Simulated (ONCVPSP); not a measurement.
## K (Z = 19): ONCV pseudisation with BLYP, scalar-relativistic reference atom.

ONCVPSP 4.0.1 was run on this input:

```
# ATOM AND REFERENCE CONFIGURATION
# atsym  z   nc   nv     iexc    psfile
  K 19.00    5    2  -106131      upf
#
#   n    l    f
    1    0    2.00
    2    0    2.00
    2    1    6.00
    3    0    2.00
    3    1    6.00
    4    0    0.50
    4    1    0.50
#
# PSEUDOPOTENTIAL AND OPTIMIZATION
# lmax
    2
#
#   l,   rc,      ep,       ncon, nbas, qcut
    0    3.15    0.00    5    8    2.10
    1    3.15    0.00    4    8    2.70
    2    3.30    0.13    3    8    2.80
#
# LOCAL POTENTIAL
# lloc, lpopt,  rc(5),   dvloc0
    0    5    3.15    0.00
#
# VANDERBILT-KLEINMAN-BYLANDER PROJECTORs
# l, nproj, debl
    0    0    0.80
    1    1    3.20
    2    2    1.70
#
# MODEL CORE CHARGE
# icmod, fcfact, rcfact
    0    0.00    0.00
#
# LOG DERIVATIVE ANALYSIS
# epsh1, epsh2, depsh
   -2.00    5.00    0.02
#
# OUTPUT GRID
# rlmax, drl
    6.00    0.01
#
# TEST CONFIGURATIONS
# ncnf
    3
# nvcnf
#   n    l    f
    2
    4    0    1.00
    4    1    0.00
#
    2
    4    0    0.50
    4    1    0.00
#
    2
    4    0    0.00
    4    1    1.00
#
```

Command:

```bash
oncvpsp.x < K.dat > K.out
```

Output (shortened: citation, most of the input echo, consistency checks and plot data are left out):

```
ONCVPSP  (Optimized Norm-Conservinng Vanderbilt PSeudopotential)
scalar-relativistic version 4.0.1

#   n    l    f        energy (Ha)
    1    0    2.00    -1.2952953E+02
    2    0    2.00    -1.3010504E+01
    2    1    6.00    -1.0324835E+01
    3    0    2.00    -1.3167265E+00
    3    1    6.00    -7.1059259E-01
    4    0    0.50    -9.6892041E-02
    4    1    0.50    -3.6266392E-02

Reference configufation results
  iterations    23
  all-electron total energy (Ha)   -6.02280775D+02

Begin loop to  construct optimized pseudo wave functions
and semi-local pseudopoentials for all angular momenta

Calculating optimized projector #   1

 for l=   0

    Fraction of norm inside rc  0.179103
    Optimizing pswf for qcut=   2.10 a_B^-1,  ecut=   2.20 Ha
    Residual kinetic energy error=  6.67D-04 Ha

    Energy error per electron        Cutoff
         Ha          eV             Ha
         0.01000     0.27211        0.54
         0.00100     0.02721        1.70
         0.00010     0.00272       13.45
         0.00001     0.00027       16.58

Calculating optimized projector #   1

 for l=   1

    Fraction of norm inside rc  0.044650
    Optimizing pswf for qcut=   2.69 a_B^-1,  ecut=   3.63 Ha
    Residual kinetic energy error=  3.65D-04 Ha

    Energy error per electron        Cutoff
         Ha          eV             Ha
         0.01000     0.27211        0.19
         0.00100     0.02721        2.42
         0.00010     0.00272       11.97
         0.00001     0.00027       20.40

   Wellstate for l =  2  n =  4
     eigenvalue =   0.1300
     asymptotic potential =   0.6300
     half-point radius = 12.8502

   Wellstate for l =  2  n =  6
     eigenvalue =   1.8300
     asymptotic potential =   2.3300
     half-point radius =  5.6873

Calculating optimized projector #   1

 for l=   2

    Fraction of norm inside rc  0.327722
    Optimizing pswf for qcut=   2.80 a_B^-1,  ecut=   3.91 Ha
    Residual kinetic energy error=  4.22D-03 Ha

    Energy error per electron        Cutoff
         Ha          eV             Ha
         0.01000     0.27211        3.47
         0.00100     0.02721       11.47
         0.00010     0.00272       29.04
         0.00001     0.00027       59.19

Calculating optimized projector #   2

 for l=   2

    Fraction of norm inside rc  0.254474
    Optimizing pswf for qcut=   2.80 a_B^-1,  ecut=   3.91 Ha
    Residual kinetic energy error=  4.96D-01 Ha

    Energy error per electron        Cutoff
         Ha          eV             Ha
         0.01000     0.27211       25.80
         0.00100     0.02721       40.11
         0.00010     0.00272       83.21

Construct Vanderbilt / Kleinmman-Bylander projectors

B matrix Hermiticity error, ll=   2
   1   2   -1.6621E-05

  Orthonormal projector coefficients -3.2119E+00 -1.6236E+00

Pseudoatom total energy   -0.125141

Diagnostic tests using Vanderbilt-Kleinman-Bylander pseudopotentials
  1 or more projectors used as specified by nproj input data

   l    rcore       rmatch      e in        delta e   norm test  slope test

   0   3.1569573   3.2528094  -0.0968920  -0.0000000   1.0000005   0.9999995

   1   3.1569573   3.2528094  -0.0362664   0.0000001   1.0000044   1.0000038

   2   3.3117120   3.4122627   0.1300000  -0.0001244   0.9994509   0.9994509
   2   3.3117120   3.4122627   1.8300000   0.0004967   0.9985666   0.9985666

 Testing for bound ghosts
   n   l    E NL Schr. Eq   E Basis Diag.   E Cutoff

   2   1       -0.036266       -0.011718     21.93

   3   2       -0.003438        0.021038     31.65

 Testing for highly-localized positive-energy ghosts
       l    <radius>/rc     E Basis Diag.   E Cutoff

       1        0.543746        6.695586     21.93  WARNING - GHOST(+)

       1        0.484444       13.816294     21.93  WARNING - GHOST(+)

       1        0.669071       24.478859     21.93  WARNING - GHOST(+)

Test configuration 0

   n   l     f        eae           eps        diff
   1   0  2.0000 -129.52952813
   2   0  2.0000  -13.01050367
   2   1  6.0000  -10.32483474
   3   0  2.0000   -1.31672649
   3   1  6.0000   -0.71059259
   4   0  0.5000   -0.09689204   -0.09689207   -2.87D-08
   4   1  0.5000   -0.03626639   -0.03626624    1.48D-07

    Total energies and differences
      AE_ref= -6.02280775D+02  AE_tst= -6.02280775D+02  dif=  0.00D+00
      PS_ref= -1.25140964D-01  PS_tst= -1.25140964D-01  dif=  2.78D-17
      PSP excitation error= -2.78D-17

Test configuration 1

   n   l     f        eae           eps        diff
   1   0  2.0000 -129.50081049
   2   0  2.0000  -12.98175582
   2   1  6.0000  -10.29611548
   3   0  2.0000   -1.28828325
   3   1  6.0000   -0.68252953
   4   0  1.0000   -0.08250219   -0.08397390   -1.47D-03

    Total energies and differences
      AE_ref= -6.02280775D+02  AE_tst= -6.02310185D+02  dif= -2.94D-02
      PS_ref= -1.25140964D-01  PS_tst= -1.55253053D-01  dif= -3.01D-02
      PSP excitation error=  7.03D-04

Test configuration 2

   n   l     f        eae           eps        diff
   1   0  2.0000 -129.60755144
   2   0  2.0000  -13.08832113
   2   1  6.0000  -10.40268236
   3   0  2.0000   -1.39403618
   3   1  6.0000   -0.78772563
   4   0  0.5000   -0.15935001   -0.15807437    1.28D-03

    Total energies and differences
      AE_ref= -6.02280775D+02  AE_tst= -6.02250084D+02  dif=  3.07D-02
      PS_ref= -1.25140964D-01  PS_tst= -9.48213710D-02  dif=  3.03D-02
      PSP excitation error=  3.71D-04

Test configuration 3

   n   l     f        eae           eps        diff
   1   0  2.0000 -129.55616962
   2   0  2.0000  -13.03720417
   2   1  6.0000  -10.35149876
   3   0  2.0000   -1.34311545
   3   1  6.0000   -0.73655576
   4   1  1.0000   -0.04547935   -0.04586035   -3.81D-04

    Total energies and differences
      AE_ref= -6.02280775D+02  AE_tst= -6.02249625D+02  dif=  3.12D-02
      PS_ref= -1.25140964D-01  PS_tst= -9.59450934D-02  dif=  2.92D-02
      PSP excitation error=  1.95D-03
```

The run took about 3.3 s on one core of a shared server CPU.
